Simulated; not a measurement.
Reactions of CH₅AlF₂OSi (`C[Si](F)(F)[O][AlH2]`).

Computed with an electronic-structure code on PBE0-D4/def2-TZVP structures; ΔE is electronic, products minus reactants. CCSD(T)/CBS is the MP2 limit (def2-TZVPP, def2-QZVPP) plus CCSD(T) − MP2 in def2-TZVPP, frozen cores. This one scheme is used for every species. Open shells (•) are unrestricted, without spin–orbit coupling. Each species was taken in one conformer, which may not be the lowest.

(1) Order these by ΔE at CCSD(T)/CBS, lowest first. (Estimate.)
A. `C[Si](F)(F)[O][AlH2]` + `N=C=O` → `C[Si](F)(F)N=C=O` + `[OH][AlH2]`
B. `C[Si](F)(F)[O][AlH2]` + `CC(C)S` → `C[C](C)([AlH2])S` + `C[Si](O)(F)F`
C. `C[Si](F)(F)[O][AlH2]` → `[O][AlH2]`• + `C[Si](F)F`•
D. `C[Si](F)(F)[O][AlH2]` + ethanol → `CCO[Si](C)(F)F` + `[OH][AlH2]`
E. `C[Si](F)(F)[O][AlH2]` + `C=CCC` → `C=[CH][AlH2]` + `CCO[Si](C)(F)F`
F. `C[Si](F)(F)[O][AlH2]` + H–F → `C[Si](F)(F)F` + `[OH][AlH2]`
G. `C[Si](F)(F)[O][AlH2]` + H₂ → `C[SiH](F)[O][AlH2]` + H–F
H. `C[Si](F)(F)[O][AlH2]` + `CCCS` → `CCC[S][AlH2]` + `C[Si](O)(F)F`

Largest T1 diagnostic: 0.018, for `[O][AlH2]`•.

Answers

(1) F (-2.6 kcal/mol), D (+5.3 kcal/mol), A (+9.4 kcal/mol), H (+11.7 kcal/mol), G (+34.9 kcal/mol), B (+44.5 kcal/mol), E (+50.9 kcal/mol), C (+152.1 kcal/mol).

Wall-clock times of runs on species here: PBE0-D4/def2-TZVP vibrational analysis (13 runs), 0.15 s to 3.6 min each. They ran on 2 to 4 threads of AMD EPYC 7B13 (where recorded). Some shared hosts; development build.
